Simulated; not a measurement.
Results at the PBE0-D4/def2-TZVP geometry: LUMO energy (PBE/def2-TZVPP) -1.27 eV; LUMO energy (PBE0/def2-TZVPP) -0.28 eV; HOMO energy (B3LYP/def2-TZVPP) -8.28 eV.

Each molecule was computed in one conformer, which needn't be the lowest.

**Question.** Which molecule gave them?
A. `NBBr`
B. `BOC(C)C`
C. `SBCl`
D. `[BH3-][O+]=C(C)C`

**Answer.** B. The others give `SBCl`: -2.23, -1.30, -8.05; `[BH3-][O+]=C(C)C`: -2.84, -1.79, -7.43; `NBBr`: -0.96, 0.00, -7.76.

B3LYP here is the variant with VWN-RPA as its local correlation; programs differ in this.

Wall-clock times of runs on species here: PBE0-D4/def2-TZVP vibrational analysis (4 runs), 26 s to 8.9 min each. They ran on 2 to 4 threads of Intel Xeon at 2.5 GHz (where recorded). Some shared hosts; development build.
